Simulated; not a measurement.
Input (B3LYP-D3(BJ)/def2-TZVP):

Input:
```yaml
crystal:
  periodic: [false, false, false]
  atoms:
    - {symbol: I, position_ang: [0.80611621, 0.00312800, 0.02834826]}
    - {symbol: H, position_ang: [-0.79309156, 0.03174069, -0.03441429]}
basis:
  gaussian:
    orbitals: def2-TZVP
hamiltonian:
  xc: b3lyp
  dispersion: d3bj
total_charge: -1
magnetization: {spin_polarized: true, initial_magnetization: 1}
relax: {f_tol: 0.002, max_steps: 150}
```

Output:

```
WARN dft: RAYON_NUM_THREADS=1 ignored (pool sized by the plan → 1); use --threads N
Functional definition: B3LYP
integrals: 0.01 GiB planned
455 factors; their error is unknown
mean field: 0.15 GiB planned
mean field evaluation 1: about -8117.3059 eV, gradient 1.6e1 eV
mean field evaluation 2: about -8117.4423 eV, gradient 1.7e1 eV
mean field evaluation 4: about -8118.5622 eV, gradient 5.4e-1 eV
mean field evaluation 8: about -8118.7948 eV, gradient 3.2e-2 eV
mean field -8118.79478066 eV, -298.3602050723 hartree, gradient 2.4e-5 eV, S^2 0.752297; 0 other end points of the search recorded, 0 dependent functions left out
the calculation of the forces begins
reference -8118.79494566 eV, -298.3602111360 hartree; 14, 13 occupied and 42, 43 virtual orbitals, 455 factors
relax step   1: F+E_penalty+E_count = -8118.81888466 eV  Δ(F+E_penalty+E_count) = +0.000e0 eV  max|allowed force component| = 5.383e0 eV/Å  Δτ_max = 0.0000 Å  (26 SCF iters, accepted)
these checks for a lower state are left out or cut short: starts, cluster_reference, orbital_swaps, neighbouring_geometries, increment
integrals: 0.01 GiB planned
455 factors; their error is unknown
mean field: 0.15 GiB planned
mean field evaluation 16: about -8119.0086 eV, gradient 3.6e1 eV
mean field -8119.88226463 eV, -298.4001693712 hartree, gradient 2.6e-5 eV, S^2 0.753384; 0 other end points of the search recorded, 0 dependent functions left out
the calculation of the forces begins
reference -8119.88243563 eV, -298.4001756555 hartree; 14, 13 occupied and 42, 43 virtual orbitals, 455 factors
relax step   2: F+E_penalty+E_count = -8119.90649905 eV  Δ(F+E_penalty+E_count) = -1.088e0 eV  max|allowed force component| = 1.424e0 eV/Å  Δτ_max = 0.1819 Å  (33 SCF iters, accepted)
these checks for a lower state are left out or cut short: starts, cluster_reference, orbital_swaps, neighbouring_geometries, increment
integrals: 0.01 GiB planned
455 factors; their error is unknown
mean field: 0.15 GiB planned
mean field evaluation 32: about -8120.1453 eV, gradient 2.7e-5 eV
mean field -8120.14532462 eV, -298.4098366477 hartree, gradient 2.7e-5 eV, S^2 0.754250; 0 other end points of the search recorded, 0 dependent functions left out
the calculation of the forces begins
reference -8120.14549853 eV, -298.4098430388 hartree; 14, 13 occupied and 42, 43 virtual orbitals, 455 factors
relax step   3: F+E_penalty+E_count = -8120.17876150 eV  Δ(F+E_penalty+E_count) = -2.723e-1 eV  max|allowed force component| = 1.569e-1 eV/Å  Δτ_max = 0.2000 Å  (33 SCF iters, accepted)
these checks for a lower state are left out or cut short: starts, cluster_reference, orbital_swaps, neighbouring_geometries, increment
integrals: 0.01 GiB planned
455 factors; their error is unknown
mean field: 0.15 GiB planned
mean field -8120.13518175 eV, -298.4094639040 hartree, gradient 1.3e-5 eV, S^2 0.754476; 0 other end points of the search recorded, 0 dependent functions left out
the calculation of the forces begins
reference -8120.13535373 eV, -298.4094702243 hartree; 14, 13 occupied and 42, 43 virtual orbitals, 455 factors
relax step   4: F+E_penalty+E_count = -8120.16766225 eV  Δ(F+E_penalty+E_count) = +1.110e-2 eV  max|allowed force component| = 1.610e-1 eV/Å  Δτ_max = 0.1590 Å  (35 SCF iters, rejected (line search))
these checks for a lower state are left out or cut short: starts, cluster_reference, orbital_swaps, neighbouring_geometries, increment
integrals: 0.01 GiB planned
455 factors; their error is unknown
mean field: 0.15 GiB planned
mean field -8120.15201840 eV, -298.4100826393 hartree, gradient 2.0e-5 eV, S^2 0.754415; 0 other end points of the search recorded, 0 dependent functions left out
the calculation of the forces begins
reference -8120.15219227 eV, -298.4100890290 hartree; 14, 13 occupied and 42, 43 virtual orbitals, 455 factors
relax step   5: F+E_penalty+E_count = -8120.18560918 eV  Δ(F+E_penalty+E_count) = -6.848e-3 eV  max|allowed force component| = 4.905e-2 eV/Å  Δτ_max = 0.0785 Å  (31 SCF iters, accepted)
these checks for a lower state are left out or cut short: starts, cluster_reference, orbital_swaps, neighbouring_geometries, increment
integrals: 0.01 GiB planned
455 factors; their error is unknown
mean field: 0.15 GiB planned
mean field -8120.15304432 eV, -298.4101203413 hartree, gradient 2.3e-5 eV, S^2 0.754373; 0 other end points of the search recorded, 0 dependent functions left out
the calculation of the forces begins
reference -8120.15321840 eV, -298.4101267387 hartree; 14, 13 occupied and 42, 43 virtual orbitals, 455 factors
relax step   6: F+E_penalty+E_count = -8120.18678649 eV  Δ(F+E_penalty+E_count) = -1.177e-3 eV  max|allowed force component| = 4.408e-3 eV/Å  Δτ_max = 0.0253 Å  (33 SCF iters, accepted)
these checks for a lower state are left out or cut short: starts, cluster_reference, orbital_swaps, neighbouring_geometries, increment
integrals: 0.01 GiB planned
455 factors; their error is unknown
mean field: 0.15 GiB planned
mean field evaluation 64: about -8120.1531 eV, gradient 1.5e-5 eV
mean field -8120.15305971 eV, -298.4101209069 hartree, gradient 1.5e-5 eV, S^2 0.754377; 0 other end points of the search recorded, 0 dependent functions left out
the calculation of the forces begins
reference -8120.15323378 eV, -298.4101273040 hartree; 14, 13 occupied and 42, 43 virtual orbitals, 455 factors
relax step   7: F+E_penalty+E_count = -8120.18679487 eV  Δ(F+E_penalty+E_count) = -8.378e-6 eV  max|allowed force component| = 2.533e-4 eV/Å  Δτ_max = 0.0020 Å  (33 SCF iters, accepted)
integrals: 0.01 GiB planned
455 factors; their error is unknown
mean field: 0.15 GiB planned
mean field -8120.15305971 eV, -298.4101209069 hartree, gradient 1.5e-5 eV, S^2 0.754377; 1 other end points of the search recorded, 0 dependent functions left out
the calculation of the forces begins
reference -8120.15323378 eV, -298.4101273040 hartree; 14, 13 occupied and 42, 43 virtual orbitals, 455 factors
Total energy: -8120.18696894 eV, -298.4113670481 hartree
Atom 0 at     1.242770    -0.004685     0.045485 Å, force    -0.000253     0.000005    -0.000010 eV/Å
Atom 1 at    -1.229745     0.039553    -0.051551 Å, force     0.000253    -0.000005     0.000010 eV/Å
Dipole moment:     0.452918    -0.008104     0.017775 e Å
```
